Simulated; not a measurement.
All-electron atom: Cn I in [Rn] 5f14 6d10 7s2 (a chosen configuration; the ground configuration is not known). Calculated with a radial shooting solver on a logarithmic mesh with Libxc functionals: scalar-relativistic Kohn-Sham, LDA (Slater exchange, Perdew-Wang correlation), spin-polarised, spherical densities, finite nucleus; Fermi nuclear charge, rms radius 6.07 fm (estimated from 0.836 A^(1/3) + 0.57 fm); hard spherical wall at 3.5 bohr.

Normalised radial functions P(r) = r R(r), r in bohr:

| r | 5f |
|---|---|
| 0.0009162 | 0.0000 |
| 0.001212 | 0.0000 |
| 0.001617 | 0.0000 |
| 0.002157 | 0.0000 |
| 0.002853 | 0.0000 |
| 0.003806 | 0.0000 |
| 0.005036 | 0.0001 |
| 0.006716 | 0.0001 |
| 0.008886 | 0.0004 |
| 0.01185 | 0.0011 |
| 0.01568 | 0.0028 |
| 0.02092 | 0.0075 |
| 0.0279 | 0.0190 |
| 0.03691 | 0.0447 |
| 0.04923 | 0.1008 |
| 0.06514 | 0.2040 |
| 0.08688 | 0.3755 |
| 0.115 | 0.5859 |
| 0.1533 | 0.7491 |
| 0.2029 | 0.6860 |
| 0.2706 | 0.2493 |
| 0.3609 | -0.4814 |
| 0.4775 | -1.1186 |
| 0.6368 | -1.3223 |
| 0.8426 | -1.0598 |
| 1.124 | -0.6070 |
| 1.487 | -0.2591 |
| 1.983 | -0.0777 |
| 2.624 | -0.0166 |
| 3.5 | 0.0000 |

5f: eigenvalue -62.782 eV, 1 radial node at r = 0.301 bohr, <r> = 0.711 bohr, 90 % of the charge inside 1.07 bohr.

Cost: the calculation behind this took 0.32 s of wall time on one thread (processor not recorded).
